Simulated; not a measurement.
Complexes of Ag with 10 d electrons: binding per atom (eV) at several levels, gas phase, relaxed structures. Core potentials for Ag in the def2 sets, no spin–orbit coupling. Binding counts from free atoms in the multiplicity of their measured ground term, without zero-point energy. Names give formal oxidation states. The structures are stationary points that may keep the symmetry of their start.

```json
{"species": "Ag(CO)Cl (AgCClO)", "state": "singlet", "geometry": "PBE-D4/def2-TZVP", "PBE-D4/def2-SVP": "4.14", "PBE-D4/def2-TZVP": "4.10", "PBE-D4/def2-TZVPD": "4.10", "r2SCAN-D4/def2-TZVP": "3.95", "PBE0-D4/def2-SVP": "3.88", "PBE0-D4/def2-TZVPD": "3.86"}
{"species": "Ag(CO)Me (C2H3AgO)", "state": "singlet", "geometry": "PBE-D4/def2-SVP", "PBE-D4/def2-SVP": "4.06", "PBE-D4/def2-TZVP": "4.04", "PBE-D4/def2-TZVPD": "4.04", "r2SCAN-D4/def2-TZVP": "3.92", "PBE0-D4/def2-SVP": "3.90", "PBE0-D4/def2-TZVPD": "3.88"}
{"species": "Ag(NH3)Cl (AgNClH3)", "state": "singlet", "geometry": "PBE-D4/def2-TZVP", "PBE-D4/def2-SVP": "2.95", "PBE-D4/def2-TZVP": "2.95", "PBE-D4/def2-TZVPD": "2.95", "r2SCAN-D4/def2-TZVP": "2.90", "PBE0-D4/def2-SVP": "2.88", "PBE0-D4/def2-TZVPD": "2.87"}
{"species": "Ag(PMe2H)H (C2H8AgP)", "state": "singlet", "geometry": "PBE0-D4/def2-SVP", "PBE-D4/def2-SVP": "3.37", "PBE-D4/def2-TZVP": "3.38", "PBE-D4/def2-TZVPD": "3.38", "r2SCAN-D4/def2-TZVP": "3.35", "PBE0-D4/def2-SVP": "3.33", "PBE0-D4/def2-TZVPD": "3.33"}
{"species": "Ag(CO)(OMe) (C2H3AgO2)", "state": "singlet", "geometry": "B3LYP-D4/def2-SVP", "PBE-D4/def2-SVP": "4.17", "PBE-D4/def2-TZVP": "4.13", "PBE-D4/def2-TZVPD": "4.13", "r2SCAN-D4/def2-TZVP": "3.99", "PBE0-D4/def2-SVP": "3.97", "PBE0-D4/def2-TZVPD": "3.94"}
{"species": "Ag(pzH)Me (C4H7AgN2)", "state": "singlet", "geometry": "PBE-D4/def2-SVP", "PBE-D4/def2-SVP": "4.30", "PBE-D4/def2-TZVP": "4.25", "PBE-D4/def2-TZVPD": "4.25", "r2SCAN-D4/def2-TZVP": "4.10", "PBE0-D4/def2-SVP": "4.17", "PBE0-D4/def2-TZVPD": "4.12"}
{"species": "Ag(CNMe)Cl (C2H3AgClN)", "state": "singlet", "geometry": "PBE0-D4/def2-SVP", "PBE-D4/def2-SVP": "4.00", "PBE-D4/def2-TZVP": "3.96", "PBE-D4/def2-TZVPD": "3.96", "r2SCAN-D4/def2-TZVP": "3.84", "PBE0-D4/def2-SVP": "3.87", "PBE0-D4/def2-TZVPD": "3.84"}
{"species": "Ag(CO)F (AgCOF)", "state": "singlet", "geometry": "PBE-D4/def2-TZVP", "PBE-D4/def2-SVP": "4.30", "PBE-D4/def2-TZVP": "4.26", "PBE-D4/def2-TZVPD": "4.26", "r2SCAN-D4/def2-TZVP": "4.07", "PBE0-D4/def2-SVP": "3.95", "PBE0-D4/def2-TZVPD": "3.94"}
```

Timing: 111 timed runs behind this (inputs of 4 to 14 atoms) needed 0.5 s to 2.9 min of wall time each (median 6 s), on 4 threads of various Arm Neoverse and Intel Xeon processors. Among them: PBE-D4/def2-SVP single point (8 runs, 4 to 14 atoms), 0.5 to 3 s each; PBE0-D4/def2-TZVP single point (8 runs, 4 to 14 atoms), 1.1 to 6 s each; PBE-D4/def2-TZVPD single point (16 runs, 4 to 14 atoms), 1.1 to 47 s each; PBE0-D4/def2-TZVPD single point (16 runs, 4 to 14 atoms), 1.4 s to 2.9 min each; PBE0-D4/def2-SVP relaxation (2 runs, 8 to 12 atoms), 10 to 29 s each; PBE-D4/def2-SVP relaxation (2 runs, 7 to 14 atoms), 18 to 38 s each. This isn't a like-for-like benchmark. The hosts were shared, and the program was a development build.
